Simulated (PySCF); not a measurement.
Run record: excited-state job, `C=C(OC)[C+](C)CC`.

Method: TDDFT CAM-B3LYP/def2-SVPD, vertical, gas phase, core orbitals frozen in the response (PySCF 2.14.0, density-fitted response routines). Geometry: PBE0-D3(BJ)/def2-SVP. A driver script takes a list of jobs; this job's settings line and coordinates (Å) are shown.

Input:
```
{"job": {"kind": "uv", "xc": "CAM-B3LYP", "basis": "def2-SVPD", "ip": true}, "charge": 1, "multiplicity": 1}
C     -1.432711    -1.941131     0.730459
C     -0.985381    -0.738941     0.266847
O     -1.750498     0.308652    -0.032303
C     -3.155265     0.218996     0.132686
C      0.420422    -0.500565     0.030812
C      1.470643    -1.477986     0.313466
C      0.784042     0.805861    -0.519542
C      2.236364     1.120153    -0.796881
H     -0.742612    -2.752561     0.951979
H     -2.494209    -2.138348     0.891135
H     -3.577288    -0.567624    -0.513764
H     -3.560916     1.191285    -0.166753
H     -3.415649     0.023020     1.185477
H      2.054663    -1.643185    -0.610813
H      1.145524    -2.436362     0.724790
H      2.200594    -1.008369     0.999357
H      0.300388     1.549227     0.152456
H      0.134477     0.939578    -1.412696
H      2.321694     2.137053    -1.201718
H      2.851213     1.078674     0.114386
H      2.673881     0.435637    -1.538768
```

Output:
```
coarse grid: 16752 points
cycle   1  E = -348.8995557061  dE =  1.334e+00  |g| = 5.838e-01  |ddm| = 1.179e+01
cycle   2  E = -348.8785449280  dE =  2.101e-02  |g| = 7.089e-01  |ddm| = 2.688e+00
cycle   3  E = -348.9760379482  dE = -9.749e-02  |g| = 6.566e-02  |ddm| = 1.443e+00
cycle   4  E = -348.9767729425  dE = -7.350e-04  |g| = 3.040e-02  |ddm| = 2.556e-01
cycle   5  E = -348.9769891876  dE = -2.162e-04  |g| = 7.763e-03  |ddm| = 9.290e-02
cycle   6  E = -348.9770015579  dE = -1.237e-05  |g| = 3.089e-03  |ddm| = 3.297e-02
cycle   7  E = -348.9770040761  dE = -2.518e-06  |g| = 8.793e-04  |ddm| = 8.775e-03
final grid: 159504 points
cycle   8  E = -349.0528219975  dE = -5.737e-05  |g| = 3.812e-03  |ddm| = 2.417e-01
cycle   9  E = -349.0528235635  dE = -1.566e-06  |g| = 3.068e-03  |ddm| = 3.217e-02
cycle  10  E = -349.0528258760  dE = -2.313e-06  |g| = 4.208e-04  |ddm| = 8.410e-03
cycle  11  E = -349.0528259059  dE = -2.994e-08  |g| = 2.562e-04  |ddm| = 1.945e-03
cycle  12  E = -349.0528259217  dE = -1.579e-08  |g| = 4.720e-05  |ddm| = 7.030e-04
cycle  13  E = -349.0528259223  dE = -5.531e-10  |g| = 1.871e-05  |ddm| = 1.920e-04
converged SCF energy = -349.0528259223

Static polarisability (au): isotropic 90.945, principal 60.739 91.018 121.079

Singlet excitations
state   eV       nm        f      main configurations
  1   3.5506    349.2   0.12685   H->L 0.98
  2   4.8151    257.5   0.00064   H-1->L 0.88
  3   5.4491    227.5   0.19699   H-2->L 0.96
  4   5.6187    220.7   0.00002   H-5->L 0.75, H-3->L 0.17
  5   5.7173    216.9   0.00050   H-3->L 0.67, H-5->L 0.15
  6   6.3733    194.5   0.00286   H-6->L 0.81
  7   6.3861    194.1   0.08820   H-4->L 0.93
  8   7.1570    173.2   0.00058   H-8->L 0.68, H-10->L 0.16, H-3->L 0.10
  9   7.1840    172.6   0.00093   H-9->L 0.87
 10   7.4220    167.0   0.06720   H-7->L 0.95

Triplet excitations (Tamm-Dancoff, eV): 1.7529 4.5383 4.8234 5.2617
Vertical ionisation energy (delta-SCF) = 14.0305 eV
Vertical electron affinity (delta-SCF) = 6.5770 eV
```

The SCF starts on a coarse grid where the log names one; the energy can jump when the final grid takes over, and dE then counts from the start density on the new grid. H and L stand for HOMO and LUMO; the number after each pair is its weight.

Task: Which computed singlet has the largest oscillator strength, and what do all of them sum to?

Result: State 3 at 5.45 eV (228 nm), f = 0.197; the 10 states sum to 0.485.

In short: HOMO -13.37 eV, LUMO -7.15 eV; lowest singlet 3.55 eV; lowest triplet 1.75 eV (Tamm–Dancoff); mean polarisability 90.9 au.

Task: How long does this job take on one thread of an Arm Neoverse V2, no GPU, shared host?

Result: About 3.6 min.

One conformer stands for the species.
Labels such as C1 count atoms from 1, the log's own numbers from 0.
